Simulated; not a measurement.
The numbers below are computed, except where a source is named.
All-electron atom: the lawrencium ion Lr+ in [Rn] 5f12 6d1 7s2 7p1 (not the ground configuration). Level of theory: scalar-relativistic Kohn-Sham, r2SCAN, spin-unpolarised, spherical densities, finite nucleus; meta-GGA in the generalised Kohn-Sham scheme; Fermi nuclear charge, rms radius 5.95 fm (estimated from 0.836 A^(1/3) + 0.57 fm) (a radial shooting solver on a logarithmic mesh with Libxc functionals).

Normalised radial functions P(r) = r R(r), r in bohr:

```
   r/bohr * 5f, o 7s (the largest magnitude, 1.11, reaches the edge; | marks zero, & curves that meet)
 0.002078                             *o
 0.002862                             *o
 0.003973                             *o
 0.005471                             *o
 0.007534                             *o
  0.01038                             &
   0.0144                             &
  0.01984                            o*
  0.02732                           o *
  0.03762                           o |*
  0.05222                             o *
  0.07191                             | o *
  0.09904                             |  o   *
   0.1364                             o           *
   0.1893                         o   |              *
   0.2607                           o |          *
   0.3591                            *|   o
   0.4945            *                |    o
   0.6864  *                      o   |
   0.9453    *                o       |
    1.302             *             o |
    1.793                     *       |         o
    2.489                          *  |                o
    3.427                            *|             o
     4.72                             *      o
      6.5                             * o
    9.023                             &
    12.43                             &
```

5f: eigenvalue -34.561 eV, 1 radial node at r = 0.350 bohr, <r> = 0.934 bohr, 90 % of the charge inside 1.45 bohr. 7s: eigenvalue -14.875 eV, 6 radial nodes at r = 0.0123, 0.0523, 0.135, 0.293, 0.607, 1.36 bohr, <r> = 2.93 bohr, 90 % of the charge inside 4.22 bohr.

Run time: the run behind this took 0.19 s of wall time on one thread (processor not recorded).
